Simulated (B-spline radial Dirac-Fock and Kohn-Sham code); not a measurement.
# U 3d3/2: cross section and angular parameters

System: the free uranium atom in the configuration [Rn] 5f3 6d1 7s2; threshold 3728.0 eV (tabulated edge). These are calculated numbers from a radial finite-basis atomic code; the model is Dirac-Hartree-Slater photoionisation with a Latter tail; cross sections with all multipoles, angular parameters from the dipole term and its interference with E2.

The run's input, task.json:

```json
{"items": [{
  "Z": 92,
  "q": 0,
  "cfg": [[1, 0, 2], [2, 0, 2], [2, 1, 6], [3, 0, 2], [3, 1, 6], [3, 2, 10], [4, 0, 2], [4, 1, 6], [4, 2, 10], [4, 3, 14], [5, 0, 2], [5, 1, 6], [5, 2, 10], [5, 3, 3], [6, 0, 2], [6, 1, 6], [6, 2, 1], [7, 0, 2]],
  "A": 238,
  "rrms": 5.8571,
  "do": "xps",
  "hv": [56.8, 67.7, 80, 100, 101.0, 126.0, 150, 152.0, 174.0, 374.0, 464.0, 800, 847.0, 1000, 1250.0, 1253.6, 1440.0, 2350.0, 3180.0, 4000, 4030.0, 4230.0, 5414.7, 5740.0, 5790.0, 5910.0, 7190.0, 12500.0, 13900.0],
  "edges": {"K": 115606.0, "L1": 21757.0, "L2": 20948.0, "L3": 17166.0, "M1": 5548.0, "M2": 5182.0, "M3": 4303.0, "M4": 3728.0, "M5": 3552.0, "N1": 1439.0, "N2": 1271.0, "N3": 1043.0, "N4": 778.3, "N5": 736.2, "N6": 388.2, "N7": 377.4, "O1": 321.0, "O2": 257.0, "O3": 192.0, "O4": 102.8, "O5": 94.2}
}]}
```

Launch: `python xray2_run.py task.json out`

For linearly polarised light dσ/dΩ = σ/(4π) [1 + β P₂(cos θ) + (δ + γ cos²θ) sin θ cos φ], with θ from the polarisation vector and φ the angle between the beam and the projection of the electron momentum on the plane normal to the polarisation.

| hν (eV) | σ (kb) | β | γ | δ |
| --- | --- | --- | --- | --- |
| 4000 | 153 | 0.413 | -0.199 | -0.049 |
| 4030 | 150 | 0.436 | -0.214 | -0.050 |
| 4230 | 133 | 0.583 | -0.288 | -0.042 |
| 5414.7 | ? | ? | ? | ? |
| 5740 | 57.4 | 1.096 | -0.146 | 0.059 |
| 5790 | 56.0 | 1.104 | -0.134 | 0.061 |
| 5910 | 52.8 | 1.122 | -0.105 | 0.065 |
| 7190 | 29.7 | 1.246 | 0.218 | 0.101 |
| 12500 | 5.31 | 1.323 | 1.322 | 0.173 |
| 13900 | 3.75 | 1.310 | 1.542 | 0.188 |

Task: Give the values at Cr Kα (5414.7 eV).

Result: σ = 67.7 kb, β = 1.036, γ = -0.219, δ = 0.044.
